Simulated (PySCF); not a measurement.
A PySCF script (with the pyscf-properties extension) for the NMR shieldings of SMILES [GeH]([CH3])([CH3])[C](Cl)=C=O, C₄H₇ClGeO, on a GFN2-xTB geometry:

```python
import basis_set_exchange as bse
import numpy as np
from pyscf import gto, dft
from pyscf.prop import nmr

atoms = """
C    -0.020447   -1.916139    0.412167
Ge   -0.167659   -0.155842   -0.473143
C    -1.756559    0.863708    0.110446
C     1.415825    0.892225    0.068316
Cl    1.501883    1.131963    1.787989
C     2.287103    1.345020   -0.764011
O     2.991914    1.691229   -1.626213
H     0.889340   -2.428018    0.111930
H    -0.001986   -1.784368    1.490872
H    -0.869653   -2.544475    0.158423
H    -0.087633   -0.269418   -1.981441
H    -1.778472    1.846578   -0.351574
H    -1.735560    0.990155    1.189829
H    -2.668774    0.336910   -0.155756
"""
names = dict.fromkeys(["C", "Ge", "Cl", "O", "H"], "pcSseg-1")
basis = {el: gto.basis.parse(bse.get_basis(n, elements=[el], fmt="nwchem")) for el, n in names.items()}
mol = gto.M(atom=atoms, basis=basis, charge=0, verbose=0)
mf = dft.RKS(mol, xc="PBE0")
mf.grids.level = 2
mf.grids.alignment = dft.numint.BLKSIZE   # the property module wants whole blocks of grid points
mf.conv_tol = 1e-9
mf.kernel()

calc = nmr.RKS(mf)   # GIAO
C = mf.mo_coeff
Co = C[:, mf.mo_occ > 0]
resp = mf.gen_response(singlet=True, hermi=2)
def vind(x):   # induced exchange potential for any number of trial vectors
    d = np.einsum("pi,xij,qj->xpq", C, 2 * x.reshape(-1, C.shape[1], Co.shape[1]), Co, optimize=True)
    return np.einsum("xpq,pi,qj->xij", resp(d - d.transpose(0, 2, 1)), C, Co, optimize=True).ravel()
mo1, _ = nmr.rhf.solve_mo1(calc, with_cphf=vind)
sigma = calc.kernel(mo1)
for i, s in enumerate(sigma):   # ppm
    w = np.linalg.eigvalsh((s + s.T) / 2)
    print("%2d %-2s iso %8.1f  s11 %8.1f  s22 %8.1f  s33 %8.1f" % (i, mol.atom_pure_symbol(i), w.mean(), *w))
```

**Question.** What are the results?

**Answer.** 
```
 0 C  iso    188.4  s11    175.5  s22    191.1  s33    198.6
 1 Ge iso   1355.4  s11   1221.7  s22   1388.6  s33   1455.9
 2 C  iso    188.4  s11    175.5  s22    191.1  s33    198.6
 3 C  iso    152.3  s11    113.0  s22    155.1  s33    189.0
 4 Cl iso    950.5  s11    840.4  s22    931.3  s33   1079.9
 5 C  iso     -7.8  s11    -96.8  s22    -53.2  s33    126.6
 6 O  iso    -44.6  s11   -203.4  s22    -84.1  s33    153.5
 7 H  iso     31.2  s11     25.8  s22     28.0  s33     39.8
 8 H  iso     30.8  s11     25.3  s22     29.8  s33     37.2
 9 H  iso     31.4  s11     25.8  s22     28.1  s33     40.3
10 H  iso     26.9  s11     20.5  s22     21.3  s33     38.8
11 H  iso     31.2  s11     25.8  s22     28.0  s33     39.8
12 H  iso     30.8  s11     25.3  s22     29.8  s33     37.2
13 H  iso     31.4  s11     25.8  s22     28.1  s33     40.3
```

These numbers come from an equivalent density-fitted implementation of the same equations, which agrees with the script to about 0.01 ppm for H and up to a few tenths of a ppm for heavy atoms, so last digits may differ.

Relativistic effects, spin–orbit coupling among them, are left out; they matter for Ge and for the light atoms bonded to it.

Size and cost of the density-fitted run: 185 basis functions, 28 s wall time on 1 thread of an Arm Neoverse V2, shared host; peak memory 0.97 GiB.
